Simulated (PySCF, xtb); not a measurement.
1-(chloromethyl)-1-methylcyclopropane (C5H9Cl), SMILES ClCC1(C)CC1.

xtb 6.7.1 with GFN2-xTB at its own geometry gives an orbital gap of 6.73 eV and a dipole moment of 2.26 D.

Geometry optimised at PBE0-D3(BJ)/def2-SVP. Other conformers were not sampled.

Q: What does B3LYP/def2-TZVP (PySCF) give? (Estimate from the structure and the level; the computed values follow.)

A: gap 8.40 eV (levels -7.83 and 0.58 eV), dipole 2.02 D.
